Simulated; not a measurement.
`[BH2][Zn][F]` + HBr → `[F][Zn][Br]` + BH₃  (cleavage of the Zn–B bond)

Gas-phase electronic energies from the program, PBE0-D4/def2-TZVP geometries. CCSD(T)/CBS adds triple-zeta CCSD(T) − MP2 to the extrapolated MP2 energy (def2 sets, frozen cores). This one scheme is used for every species. Functionals use def2-TZVPP. HSE06 is defined as in plane-wave codes. For Br outer-core shells are correlated without core-valence functions, which leaves a few kJ/mol of doubt a bond. Scalar relativity is left out up to krypton.

CCSD(T)/CBS gives -143.1 kJ/mol.

**Question.** Another level gave -129.4 kJ/mol. Which?
A. BHLYP/def2-TZVPP
B. revPBE-D4/def2-TZVPP
C. HSE06/def2-TZVPP
D. ωB97X-V/def2-TZVPP

**Answer.** C. HSE06 -129.4, ωB97X-V -135.2, revPBE-D4 -114.0, BHLYP -147.4 kJ/mol.

Largest T1 diagnostic among the species: 0.016.

At CCSD(T), def2-SVP lies +6.1 kJ/mol from the extrapolated value and def2-TZVPP +9.6 kJ/mol. From PBE to PBE0 (25 % exact exchange), in def2-TZVPP and without D4, ΔE moves by −16.4 kJ/mol.

Wall-clock times of runs on species here: PBE0-D4/def2-TZVP vibrational analysis (4 runs), 3.5 to 37 s each. They ran on 2 to 4 threads of various AMD EPYC and Arm Neoverse processors (where recorded). Some shared hosts; development build.
